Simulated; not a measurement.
C2H6BN can be A, `[BH3-][N+]#CC`, or B, `CC1BN1`.

Program: an electronic-structure code. Geometries: PBE0-D4/def2-TZVP. ΔE: electronic, gas phase. CCSD(T)/CBS is the MP2 limit (def2-TZVPP, def2-QZVPP) plus CCSD(T) − MP2 in def2-TZVPP, frozen cores. This one scheme is used for every species. Functionals use def2-TZVPP. B3LYP here is the variant with VWN-RPA as its local correlation; programs differ in this.

(1) Which isomer does CCSD(T)/CBS put lower? Give the gap. (Estimate.)

(2) Give E(B) − E(A) in kJ/mol with PBE0-D4, MP2/def2-TZVPP, ωB97M-V, HF/def2-TZVPP, B3LYP, B3LYP-D4, BLYP-D4. (Best estimate.)

(3) Does the order hold for the free energy at 298.15 K (harmonic terms from PBE0-D4)? (Best estimate.)

Largest T1 diagnostic: 0.013.

Answers

(1) The program gave: B, by 5.3 kJ/mol.

(2) The calculation gave: PBE0-D4 -15.7, MP2/def2-TZVPP 5.8, ωB97M-V -12.1, HF/def2-TZVPP 4.7, B3LYP 10.7, B3LYP-D4 8.2, BLYP-D4 23.5. The order is the other way round with MP2/def2-TZVPP, HF/def2-TZVPP, B3LYP, B3LYP-D4, BLYP-D4.

(3) The calculation gave: No: G(B) − G(A) = +9.7 kJ/mol. Modes under 60 cm⁻¹, often nearly free rotors, make the harmonic entropy too high.

From r2SCAN to r2SCAN0 (25 % exact exchange), in def2-TZVPP and without D4, E(B) − E(A) moves by −14.5 kJ/mol. At CCSD(T), def2-SVP lies +8.0 kJ/mol from the extrapolated value and def2-TZVPP +9.7 kJ/mol.

Wall times of runs on species here (10 atoms): BLYP-D4/def2-TZVPP single point (2 runs), 2.3 to 2.9 s each; B3LYP-D4/def2-TZVPP single point (2 runs), 4.2 to 6 s each; MP2/def2-QZVPP single point, 25 s; PBE0-D4/def2-TZVP vibrational analysis (2 runs), 2.2 to 3.8 min each. They ran on 2 threads of Arm Neoverse V1 (where recorded). Some hosts were shared with other jobs. The program was a development build.
